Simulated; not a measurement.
Q: The lawrencium ion Lr78+, configuration [Ar] 3d7. All-electron calculation, Dirac Kohn-Sham, relativistic LDA (MacDonald-Vosko exchange, VWN5 correlation), spin-unpolarised, spherical densities, finite nucleus; open shells fill j = l - 1/2 first; Fermi nuclear charge, rms radius 5.95 fm (estimated from 0.836 A^(1/3) + 0.57 fm). Program: a radial shooting solver on a logarithmic mesh with Libxc functionals. Some entries of the table are withheld. Estimate them.

orbital  occ.  eigenvalue (hartree)  <r^2> (bohr^2)  r(max) (bohr)
1s1/2       2             -5812.820       0.0001891       0.006543
2s1/2       2             -1314.388        0.002708            (1)
2p1/2       2             -1283.282        0.001806        0.02785
2p3/2       4             -1034.683        0.002934        0.03822
3s1/2       2             -490.8636         0.01672         0.1137
3p1/2       2             -477.5134         0.01469         0.1041
3p3/2       4             -413.9982         0.01980         0.1232
3d3/2       4             -394.9843             (2)        0.09306
3d5/2       3             -382.5441             (3)        0.09793

A: 
(1) 2s1/2 r(max) (bohr): 0.04062
(2) 3d3/2 <r^2> (bohr^2): 0.01437
(3) 3d5/2 <r^2> (bohr^2): 0.01567

The run behind this took 0.06 s on one thread (processor not recorded).
